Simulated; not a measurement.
The gradient vanishes at this geometry of [GeH5]− (point group C4v).

```xyz
6

Ge     0.0000     0.0000    -0.0401
H      0.0000     0.0000     1.5365
H      1.6384     0.0000    -0.3742
H      0.0000     1.6384    -0.3742
H     -1.6384     0.0000    -0.3742
H      0.0000    -1.6384    -0.3742
```
Charge -1, spin multiplicity 1.

Task: Minimum or saddle, according to PBE/def2-TZVPD, restricted?

Result: First-order saddle, 355i cm⁻¹. Vibrational wavenumbers (cm⁻¹): 355i, 776, 784, 784, 939, 939 (the lowest ones). The lowest imaginary mode moves mainly H4, H3, H6, H5. Stepping along it and relaxing lowers the energy by 0.094 eV: the bonds are kept, in a shape that is trigonal bipyramidal (that point against this one: Ge–H 1.60/1.74 against 1.58/1.67 Å; sorted bond angles differing by up to 37°), and the point group is then D3h (minimum).
